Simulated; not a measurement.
Input:

Input:
```yaml
crystal:
  periodic: [false, false, false]
  atoms:
    - {symbol: Ge, position_ang: [-0.00240866, -0.00173413, 1.02787132]}
    - {symbol: Br, position_ang: [1.02520451, -1.51961699, -0.47004929]}
    - {symbol: Br, position_ang: [-1.02300231, 1.52120248, -0.46971877]}
basis:
  gaussian:
    orbitals: STO-3G
magnetization: {spin_polarized: false}
correlation: {method: ccsd_t, electrons: outside_noble_gas}
```

Task: Predict the final energy.

Result: -7141.20967 Eh (CCSD(T)/STO-3G). The basis has 54 functions.
